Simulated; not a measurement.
Gas-phase electronic energies from the program, PBE0-D4/def2-TZVP geometries. CBS: MP2 limit from def2 TZ/QZ plus the TZ coupled-cluster correction, frozen cores. Functionals use def2-TZVPP. For Se outer-core shells are correlated without core-valence functions, which leaves a few kJ/mol of doubt a bond. Scalar relativity is left out up to krypton. One conformer a species, not always the lowest.

Consider the substitution at a C–S bond: `CBSCN` + `OC=[Se]` → `NCOC=[Se]` + `CBS`.

```
        level  ΔE (kcal/mol)
      ωB97M-V           -3.9
HF/def2-QZVPP           -6.8
```

What does CCSD(T)/CBS give? (An estimate is asked.)

The calculation gave: -3.2 kcal/mol. The listed levels differ from it by -0.7, -3.6 kcal/mol.

Largest T1 diagnostic among the species: 0.017.

In def2-TZVPP, CCSD(T) changes the Hartree–Fock value by +3.0 kcal/mol (the triples alone add +0.4 kcal/mol) and MP2 changes it by +3.7 kcal/mol. From PBE to PBE0 (25 % exact exchange), in def2-TZVPP and without D4, ΔE moves by −0.8 kcal/mol.

CCSD(T)/CBS has its own doubt, a few kJ/mol and more with outer-core shells, so smaller differences from it don't rank the levels.

Wall times of runs on species here (5 to 13 atoms): PBE0-D4/def2-TZVPP single point (4 runs), 1.6 to 3.2 s each; CCSD(T)/def2-TZVPP single point (4 runs), 21 s to 3.7 min each. They ran on 2 to 4 threads of Arm Neoverse V1 or Arm Neoverse V2 (where recorded). Some hosts were shared, and the program was a development build.
